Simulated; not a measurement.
Neutral thorium, 90 electrons, occupied as [Hg] 6p5 6d3 7s2 (not the ground configuration). Method: scalar-relativistic Kohn-Sham, exchange-only PBE, spin-polarised, spherical densities, finite nucleus; open shells are filled with parallel spins first (spin-orbit coupling, left out, can overturn this in heavy ions); Fermi nuclear charge, rms radius 5.7848 fm; computed with a radial shooting solver on a logarithmic mesh with Libxc functionals.

Normalised radial functions P(r) = r R(r), r in bohr:

```
   r/bohr * 6s up, o 6p down, + 7s down (the largest magnitude, 0.968, reaches the edge; | marks zero, & curves that meet)
 0.003305                             o+ *
 0.004552                             |& *
 0.006268                             |& *
 0.008633                             |+o*
  0.01198                             |+&
   0.0165                             &  o
  0.02273                          * +|   o
  0.03155                        *  + |    o
  0.04345                        *  + |  o
  0.05983                           * &
   0.0824                         o   |+  *
   0.1144                       o     | +    *
   0.1575                           o |+*
   0.2169                     *    +  |     o
   0.3011                    *     +  |       o
   0.4147                            o| +   *
   0.5711                 o           |    +         *
   0.7865                     o       +  *
    1.092         *            +      |         o
    1.503  *                     +    |                       o
     2.07            *                |    +               o
    2.874                        *    |         o  +
    3.958                            *|  o           +
    5.451                             &          +
    7.507                             &    +
    10.42                             & +
    14.35                             &
```

6s up: eigenvalue -47.204 eV, 5 radial nodes at r = 0.0160, 0.0655, 0.168, 0.372, 0.815 bohr, <r> = 1.53 bohr, 90 % of the charge inside 2.17 bohr. 6p down: eigenvalue -22.453 eV, 4 radial nodes at r = 0.0613, 0.174, 0.403, 0.923 bohr, <r> = 1.85 bohr, 90 % of the charge inside 2.66 bohr. 7s down: eigenvalue -3.117 eV, 6 radial nodes at r = 0.0160, 0.0655, 0.168, 0.369, 0.790, 1.80 bohr, <r> = 4.35 bohr, 90 % of the charge inside 6.51 bohr.

Time and hardware: the run behind this took 0.3 s of wall time on one thread (processor not recorded).
